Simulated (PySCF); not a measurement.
Computed with PBE0-D3(BJ)/def2-TZVP run with PySCF.

```python
import json, numpy as np
from pyscf import gto, dft
from fastk import lowrank_exchange
atoms = """
C      1.848492    -0.086877     0.093867
C      0.438792     0.243748    -0.328861
C     -0.576029    -0.899468    -0.537088
C     -1.662347     0.011461     0.063190
C     -0.537937     0.846970     0.701811
H      1.846110    -0.719904     0.986300
H      2.417182     0.817591     0.328074
H      2.385764    -0.622871    -0.693770
H      0.453015     0.877311    -1.222414
H     -0.720463    -1.284729    -1.548084
H     -0.351197    -1.738253     0.128238
H     -2.184827     0.573978    -0.713709
H     -2.403650    -0.440707     0.723390
H     -0.650298     1.932209     0.733965
H     -0.302606     0.489541     1.708603
"""
def scf(charge, spin, dm0=None):
    mol = gto.M(atom=atoms, basis='def2-tzvp', ecp={}, charge=charge, spin=spin, verbose=4, max_memory=1680)
    mf = dft.KS(mol, xc='pbe0').density_fit(auxbasis="def2-universal-jkfit")
    mf.disp = 'd3bj'
    mf.grids.level = 3
    mf.conv_tol = 1e-8
    mf.max_cycle = 60
    mf.kernel(dm0)
    if not mf.converged:
        mf = mf.newton().run(mf.mo_coeff, mf.mo_occ).undo_soscf()
    return mf
mf = scf(0, 0)
lowrank_exchange(mf)  # same exchange matrices as the stock routine, built faster for response steps
e, occ = np.ravel(mf.mo_energy), np.ravel(mf.mo_occ)
ev = 27.211386245988
occupied, empty = np.sort(e[occ > 0]) * ev, np.sort(e[occ == 0]) * ev
print("highest occupied levels (eV):", np.round(occupied[-6:], 3))
print("lowest empty levels (eV):", np.round(empty[:6], 3))
res = dict(converged=bool(mf.converged), energy=mf.e_tot, dispersion=float(mf.get_dispersion()) if mf.do_disp() else 0.0, nlc=bool(mf.do_nlc()), nao=mf.mol.nao, cycles=mf.cycles,
           occupied=occupied[-8:].tolist(), empty=empty[:8].tolist(), dipole=mf.dip_moment().tolist(), s2=float(mf.spin_square()[0]),
           mulliken=mf.mulliken_pop(verbose=3)[1].tolist(), meta_lowdin=mf.mulliken_meta(verbose=3)[1].tolist())
mf.grids = dft.gen_grid.Grids(mf.mol).set(level=1).build()  # coarser grid for the response steps
res["stable_to_uks"] = bool(mf.stability(internal=False, external=True, return_status=True)[3])
json.dump(res, open("result.json", "w"))
```

Output (fastk is a local helper that only speeds up exchange builds; the second block of atomic charges is the meta-Löwdin one):

```
nuclear repulsion = 185.047247120201
number of shells = 95
number of NR pGTOs = 310
number of NR cGTOs = 215
basis = def2-tzvp
ecp = {}

******** <class 'pyscf.df.df_jk.DFRKS'> ********
method = DFRKS
initial guess = minao
damping factor = 0
level_shift factor = 0
DIIS = <class 'pyscf.scf.diis.CDIIS'>
diis_start_cycle = 1
diis_space = 8
diis_damp = 0
SCF conv_tol = 1e-08
SCF conv_tol_grad = None
SCF max_cycles = 60
direct_scf = False
XC library pyscf.dft.libxc version 7.1.2
    S. Lehtola, C. Steigemann, M. J. T. Oliveira, and M. A. L. Marques,  SoftwareX 7, 1–5 (2018)
XC functionals = pbe0
    C. Adamo and V. Barone,  J. Chem. Phys. 110, 6158 (1999)
    M. Ernzerhof and G. E. Scuseria,  J. Chem. Phys. 110, 5029 (1999)
radial grids:
    Treutler-Ahlrichs [JCP 102, 346 (1995); DOI:10.1063/1.469408] (M4) radial grids

becke partition: Becke, JCP 88, 2547 (1988); DOI:10.1063/1.454033
grids dens level: 3
symmetrized grids: False
small_rho_cutoff = 0
Initial guess from minao.
tot grids = 168672
******** <class 'pyscf.df.df.DF'> ********
auxbasis = def2-universal-jkfit
Calc dispersion correction with DFTD3.
Parameters: xc=pbe0, version=d3bj, atm=False
init E= -196.754064002292
  HOMO = -0.349761398357973  LUMO = 0.00773384055556369  gap/eV = 9.72794
cycle= 1 E= -196.319148452924  delta_E= 0.435  |g|= 0.393  |ddm|= 2.65
  HOMO = -0.231932994407223  LUMO = 0.0673314949191797  gap/eV = 8.14340
cycle= 2 E= -196.303798420654  delta_E= 0.0154  |g|= 0.472  |ddm|= 0.814
  HOMO = -0.307055678683111  LUMO = 0.0484732643876747  gap/eV = 9.67444
cycle= 3 E= -196.361623001344  delta_E= -0.0578  |g|= 0.0396  |ddm|= 0.493
  HOMO = -0.304720720089197  LUMO = 0.0487802912208616  gap/eV = 9.61925
cycle= 4 E= -196.361874184652  delta_E= -0.000251  |g|= 0.0211  |ddm|= 0.0468
  HOMO = -0.305957031059925  LUMO = 0.0486362458145621  gap/eV = 9.64897
cycle= 5 E= -196.361973843819  delta_E= -9.97e-05  |g|= 0.00353  |ddm|= 0.0153
  HOMO = -0.305748414563153  LUMO = 0.0486972887566141  gap/eV = 9.64496
cycle= 6 E= -196.361976658391  delta_E= -2.81e-06  |g|= 0.000449  |ddm|= 0.00308
  HOMO = -0.305742584478922  LUMO = 0.0486938828622818  gap/eV = 9.64471
cycle= 7 E= -196.361976707505  delta_E= -4.91e-08  |g|= 0.000143  |ddm|= 0.000793
  HOMO = -0.305741614395386  LUMO = 0.0486979864430534  gap/eV = 9.64479
cycle= 8 E= -196.361976713061  delta_E= -5.56e-09  |g|= 1.39e-05  |ddm|= 0.000224
  HOMO = -0.305740127275875  LUMO = 0.0486981892969007  gap/eV = 9.64476
Extra cycle  E= -196.361976713077  delta_E= -1.6e-11  |g|= 1.12e-05  |ddm|= 2.45e-05
converged SCF energy = -196.361976713077
highest occupied levels (eV): [-10.681  -9.992  -9.394  -8.752  -8.378  -8.32 ]
lowest empty levels (eV): [1.325 1.801 1.885 2.389 3.11  3.383]
Calc dispersion correction with DFTD3.
Parameters: xc=pbe0, version=d3bj, atm=False
Dipole moment(X, Y, Z, Debye):  0.05431,  0.05750, -0.08272
 ** Mulliken atomic charges  **
charge of    0C =     -0.37942
charge of    1C =     -0.03577
charge of    2C =     -0.19860
charge of    3C =     -0.17690
charge of    4C =     -0.19896
charge of    5H =      0.10833
charge of    6H =      0.12028
charge of    7H =      0.12026
charge of    8H =      0.07372
charge of    9H =      0.10223
charge of   10H =      0.08514
charge of   11H =      0.09327
charge of   12H =      0.09890
charge of   13H =      0.10225
charge of   14H =      0.08528
 ** Mulliken atomic charges  **
charge of    0C =     -0.34747
charge of    1C =     -0.05956
charge of    2C =     -0.21742
charge of    3C =     -0.21156
charge of    4C =     -0.21743
charge of    5H =      0.10698
charge of    6H =      0.11296
charge of    7H =      0.11297
charge of    8H =      0.09852
charge of    9H =      0.10279
charge of   10H =      0.10249
charge of   11H =      0.10668
charge of   12H =      0.10477
charge of   13H =      0.10279
charge of   14H =      0.10249
tot grids = 50624
rhf_real2complex: lowest eigs of H = [0.30474163 0.30624909 0.32112175]
<class 'pyscf.df.df_jk.DFRKS'> wavefunction is stable in the real -> complex stability analysis
rhf_external: lowest eigs of H = [0.28555085 0.28595949 0.29147533]
<class 'pyscf.df.df_jk.DFRKS'> wavefunction is stable in the RHF/RKS -> UHF/UKS stability analysis
```

Cost: around 90 core-seconds (rough).
